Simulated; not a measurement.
Reaction (formal exchange of groups at a B–N bond): `C#CBN` + `[SiH3][SeH]` → `C#CB[SiH2][SeH]` + NH₃

Isolated molecules relaxed with PBE0-D4/def2-TZVP; ΔE leaves out vibrations. CCSD(T)/CBS adds triple-zeta CCSD(T) − MP2 to the extrapolated MP2 energy (def2 sets, frozen cores). This one scheme is used for every species. DFT in def2-TZVPP. For Se outer-core shells are correlated without core-valence functions, which leaves a few kJ/mol of doubt a bond. Scalar relativity is left out up to krypton. Each species was taken in one conformer, which may not be the lowest. Close contacts that the SMILES don't draw, and that count in the energies: Se···B 2.28 Å in `C#CB[SiH2][SeH]`.

```
      level  ΔE (kJ/mol)
LDA (SPW92)        119.6
   PBE-QIDH        141.3
```

Question: What does CCSD(T)/CBS give? (Best estimate.)

Answer: the program gave: +145.0 kJ/mol. The listed levels differ from it by -25.4, -3.7 kJ/mol.

Largest T1 diagnostic among the species: 0.014.

The D4 term adds −12.0 kJ/mol with B3LYP and −6.5 kJ/mol with PBE0; it sums over pairs of atoms, weighted by their polarisabilities, and B3LYP, whose exchange is more repulsive, gets the larger term. Leaving LDA and LC-ωPBE aside and taking each functional with its dispersion term where it has one, the values, not all of them listed here, spread over 47.6 kJ/mol, from revPBE-D4 to BHLYP-D4. LDA lies −8.2 kJ/mol from PBE without D4. From PBE to PBE0 (25 % exact exchange), in def2-TZVPP and without D4, ΔE moves by +9.9 kJ/mol.

B3LYP here is the variant with VWN-RPA as its local correlation; programs differ in this.

CCSD(T)/CBS has its own doubt, a few kJ/mol and more with outer-core shells, so smaller differences from it don't rank the levels.

Wall times of runs on species here (4 to 10 atoms): revPBE-D4/def2-TZVPP single point (4 runs), 0.56 to 2.6 s each; PBE-D4/def2-TZVPP single point (4 runs), 1.1 to 3.2 s each; PBE0-D4/def2-TZVPP single point (4 runs), 0.46 to 4.1 s each; LC-wPBE/def2-TZVPP single point (3 runs), 0.75 to 3.4 s each; CCSD(T)/def2-TZVPP single point (4 runs), 1.6 s to 3.4 min each; PBE0-D4/def2-TZVP vibrational analysis (4 runs), 7.5 s to 3.3 min each. They ran on 2 to 4 threads of AMD EPYC 7R13 or Arm Neoverse V1 (where recorded). Some hosts were shared, and the program was a development build.
